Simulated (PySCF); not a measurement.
# Electric field gradients of SMILES [H][Pd]([CH3])(<-[P](F)(F)F)<-[P](F)(F)F, CH₄F₆P₂Pd

Geometry:
```csv
atom,x (Å),y (Å),z (Å)
Pd1,0.504,0.010,0.113
H2,2.078,0.133,0.467
P3,0.652,2.200,0.041
F4,1.715,2.841,-0.929
F5,1.043,2.938,1.377
F6,-0.583,3.100,-0.365
C7,-1.565,-0.072,-0.362
H8,-2.014,-1.075,-0.369
H9,-1.709,0.370,-1.361
H10,-2.120,0.537,0.369
P11,0.519,-2.185,0.239
F12,1.826,-3.002,0.572
F13,0.074,-2.984,-1.047
F14,-0.439,-2.856,1.298
```

Calculated values (PySCF integrals, density fitting): field gradients with picture change, PBE0/pcSseg-1 (x2c-TZVPall-2c with s functions decontracted on Pd), spin–orbit X2C-1e with SNSO screening, gas phase, finite nuclei, structure from PBE0-D3(BJ)/def2-SVP.

Quadrupole moments (barn): 105Pd 0.66. Density functionals give field gradients at transition metals only roughly, most of all for d10 centres.

Task: Give Vzz, the asymmetry η and eQq/h.

Result: 
| nucleus | atoms | Vzz (au) | η | eQq/h (MHz) |
| --- | --- | --- | --- | --- |
| 105Pd | Pd1 | -2.434 | 0.35 | -377.4 |

Task: What do the heavy atoms' gradients become without picture change?

Result: 
```csv
atoms,with picture change,without
Pd1,-2.434,-2.684
```

Vzz in au. Without picture change the untransformed operator acts on decoupled orbitals, whose amplitude near the nucleus is too large.

Timing: the PySCF run behind this (14 atoms in its input) took 5.2 min of wall time on one thread of AMD EPYC 9R45, with a peak memory of 2.1 GiB. The host was shared, so the time is rough.
